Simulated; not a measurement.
Consider the redistribution: `O[Si](O)(O)Cl` + `C=C[O][AlH][OH]` → `C=CO[Si](O)(O)O` + `[OH][AlH][Cl]`.

Calculated with an electronic-structure code (gas phase, PBE0-D4/def2-TZVP geometries, no zero-point term in ΔE). CBS: MP2 limit from def2 TZ/QZ plus the TZ coupled-cluster correction, frozen cores. This one scheme is used for every species. One conformer a species, not always the lowest.

```
          species  CCSD/def2-TZVPP energy (Eh)
  `O[Si](O)(O)Cl`                   -976.17836
`C=C[O][AlH][OH]`                   -471.38442
`C=CO[Si](O)(O)O`                   -669.40878
  `[OH][AlH][Cl]`                   -778.16875
```

Question: Work out ΔE.

Answer: ΔE = (-669.40878) + (-778.16875) − (-976.17836) − (-471.38442) = -0.01475 Eh = -38.7 kJ/mol. CCSD(T)/CBS gives -36.7 kJ/mol.

Largest T1 diagnostic among the species: 0.013.

From PBE to PBE0 (25 % exact exchange), in def2-TZVPP and without D4, ΔE moves by −4.9 kJ/mol. The D4 term adds −3.2 kJ/mol with B3LYP and −2.1 kJ/mol with PBE0; it sums over pairs of atoms, weighted by their polarisabilities, and B3LYP, whose exchange is more repulsive, gets the larger term.

B3LYP here is the variant with VWN-RPA as its local correlation; programs differ in this.

Wall-clock times of runs on species here (5 to 13 atoms): PBE0-D4/def2-TZVPP single point (4 runs), 0.9 to 2.9 s each on 2 to 4 threads, plus one NVIDIA H100 GPU for one of the runs; PBE0-D4/def2-TZVP vibrational analysis (2 runs), 18 to 70 s each on 2 to 4 threads. They ran on AMD EPYC 7R13 or Arm Neoverse V1 (where recorded). Some hosts and some GPUs were shared, and the program was a development build.
